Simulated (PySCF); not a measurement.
B3LYP has the VWN-RPA correlation part, as in Gaussian. 

Cartesian coordinates (Å):
```xyz
20

C      3.7264     0.0497     0.6364
O      3.0158    -1.1438     0.3893
C      1.6869    -1.0639     0.1840
C      0.9190     0.0446     0.1894
C     -0.5301     0.0800    -0.0429
C     -1.2930    -1.0518    -0.3994
C     -2.6684    -0.9574    -0.6010
C     -3.3269     0.2692    -0.4581
C     -2.5872     1.4019    -0.1107
C     -1.2100     1.3065     0.0929
H      4.7796    -0.2296     0.7701
H      3.6389     0.7531    -0.2111
H      3.3631     0.5530     1.5503
H      1.2765    -2.0607     0.0047
H      1.3811     1.0139     0.3884
H     -0.8065    -2.0209    -0.5278
H     -3.2338    -1.8512    -0.8771
H     -4.4051     0.3395    -0.6190
H     -3.0852     2.3681     0.0033
H     -0.6411     2.1996     0.3661
```
Charge 0, spin multiplicity 1.

### Question
Predict the dipole moment, HOMO and LUMO from B3LYP-D3(BJ)/def2-TZVP // B3LYP-D3(BJ)/def2-SVP run with PySCF.

### Answer

```yaml
dipole_moment: 1.27 D
HOMO: -5.74 eV
LUMO: -0.91 eV
```
